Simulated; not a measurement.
The same bond dissociation along the group B, Al, Ga, In.

Calculated with an electronic-structure code (gas phase, PBE0-D4/def2-TZVP geometries, no zero-point term in ΔE). CBS: MP2 limit from def2 TZ/QZ plus the TZ coupled-cluster correction, frozen cores. Small cases extrapolate CCSD(T) itself. Functionals use def2-TZVPP. B3LYP here is the variant with VWN-RPA as its local correlation; programs differ in this. Open shells (•) are unrestricted, without spin–orbit coupling. Spin–orbit coupling would lower the free atoms: a little for F. def2 core potentials past Kr. For Ga, In outer-core shells are correlated without core-valence functions, so the limit isn't a true one: a few kJ/mol of doubt a bond, and 10 to 20 or more in all where bonds break to atoms. Scalar relativity is left out up to krypton. Each species was taken in one conformer, which may not be the lowest.

```tsv
reaction	B3LYP-D4 (kcal/mol)	B2PLYP (kcal/mol)	HF/CBS(def2) (kcal/mol)	CCSD(T)/CBS(def2) (kcal/mol)
`COB(F)S` → F• + `CO[B]S`•	164.0	165.5	128.6	168.2
`C[O][Al]([F])[SH]` → F• + `C[O][Al][SH]`•	153.7	155.9	119.6	159.8
`C[O][Ga]([F])[SH]` → F• + `C[O][Ga][SH]`•	124.2	126.9	92.2	132.3
`C[O][In]([F])[SH]` → F• + `C[O][In][SH]`•	103.8	107.0	72.9	113.3
```

Largest T1 diagnostic: 0.021, for `C[O][In][SH]`•.

Extrapolated directly: `COB(F)S` → F• + `CO[B]S`•.

Wall-clock times of runs on species here (8 to 9 atoms): PBE0-D4/def2-TZVPP single point (8 runs), 1.7 to 6 s each on 2 to 4 threads; PBE0-D4/def2-TZVP vibrational analysis (5 runs), 45 s to 2 min each on 2 to 4 threads, plus one NVIDIA H100 GPU for one of the runs. They ran on various AMD EPYC, Arm Neoverse and Intel Xeon processors (where recorded). Some hosts and some GPUs were shared with other jobs. The program was a development build.
